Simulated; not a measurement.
`C/C=C(\F)CF` + `NC[SiH3]` → `FCNC[SiH3]` + `C/C=C\F`  (substitution at a C–C bond)

Gas-phase electronic energies from the program, PBE0-D4/def2-TZVP geometries. CBS: MP2 limit from def2 TZ/QZ plus the TZ coupled-cluster correction, frozen cores. Double bonds are as drawn, so ΔE can hold a change between cis and trans. DFT in def2-TZVPP. B3LYP here is the variant with VWN-RPA as its local correlation; programs differ in this. One conformer a species, not always the lowest.

| level | ΔE (kcal/mol) |
| --- | --- |
| PBE-D4 | -1.5 |
| B3LYP-D4 | -1.4 |
| ωB97M-V | -0.8 |
| PBE | -1.5 |
| CCSD/def2-TZVPP | -0.6 |
| CCSD(T)/def2-TZVPP | -0.8 |
| MP2/def2-QZVPP | -0.8 |
| MP2/CBS(def2) | -0.8 |

(1) What does CCSD(T)/CBS give? (Estimate.)

Largest T1 diagnostic among the species: 0.011.

Results:

(1) The calculation gave: -0.7 kcal/mol. The listed levels differ from it by -0.8, -0.7, -0.1, -0.8, 0.1, -0.1, -0.1, -0.1 kcal/mol.

From PBE to PBE0 (25 % exact exchange), in def2-TZVPP and without D4, ΔE moves by +0.7 kcal/mol.

CCSD(T)/CBS has its own doubt, a few kJ/mol and more with outer-core shells, so smaller differences from it don't rank the levels.

Wall-clock times of runs on species here (9 to 13 atoms): PBE-D4/def2-TZVPP single point (4 runs), 2 to 4.2 s each; PBE0-D4/def2-TZVP vibrational analysis (3 runs), 81 s to 6.8 min each. They ran on 2 to 4 threads of Arm Neoverse V2 (where recorded). Some hosts were shared, so the times are rough. The program was a development build.
